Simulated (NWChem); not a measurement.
|  | SMILES | formula | geometry optimised at |
|---|---|---|---|
| A | [SH][Al]([Cl])[Cl] | AlHSCl2 | PBE0/def2-SVP |
| B | [CH3][BeH] | CH4Be | PBE-D3(BJ)/def2-SVP |
| C | [PbH][SH] | PbH2S, singlet | PBE0/def2-SVP |
| D | [SiH3][GeH] | GeSiH4, singlet | PBE0/def2-SVP |

Question: Rank by lowest singlet excitation energy, lowest first, as NWChem gives it at PBE0/def2-SVP, full TDDFT; def2 core potentials past Kr. Flexible species stand in one conformer each, which need not be the lowest.

Answer: D (1.96 eV), C (3.07 eV), A (5.87 eV), B (6.50 eV)
